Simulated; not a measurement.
Reactions of `N[SiH2]SS`.

Calculated with an electronic-structure code (gas phase, PBE0-D4/def2-TZVP geometries, no zero-point term in ΔE). CCSD(T)/CBS is the MP2 limit (def2-TZVPP, def2-QZVPP) plus CCSD(T) − MP2 in def2-TZVPP, frozen cores. This one scheme is used for every species. Functionals use def2-TZVPP. For Ge outer-core shells are correlated without core-valence functions, which leaves a few kJ/mol of doubt a bond. Scalar relativity is left out up to krypton. Each species was taken in one conformer, which may not be the lowest.

| reaction | CCSD(T)/CBS(def2) (eV) |
| --- | --- |
| `N[SiH2]SS` + `O[SiH](F)[SiH2][SiH3]` → `F[SiH2]SS` + `N[SiH](O)[SiH2][SiH3]` | 0.09 |
| `N[SiH2]SS` + `[SH][GeH3]` → `N[SiH2][S][GeH3]` + `SS` | -0.02 |
| `N[SiH2]SS` + `C=N` → `C=N[SiH2]N` + `SS` | ? |
| `N[SiH2]SS` + `CS[SiH3]` → `CS[SiH2][SiH2]N` + `SS` | 0.76 |

(1) Fill in the missing values. (Estimate.)

Largest T1 diagnostic: 0.013, for `O[SiH](F)[SiH2][SiH3]`.

Results:

(1) The calculation gave: `N[SiH2]SS` + `C=N` → `C=N[SiH2]N` + `SS`: +0.27 eV.

Wall-clock times of runs on species here: PBE0-D4/def2-TZVP vibrational analysis (9 runs), 11 s to 6.4 min each. They ran on 2 to 4 threads of various Arm Neoverse and Intel Xeon processors (where recorded). Some shared hosts; development build.
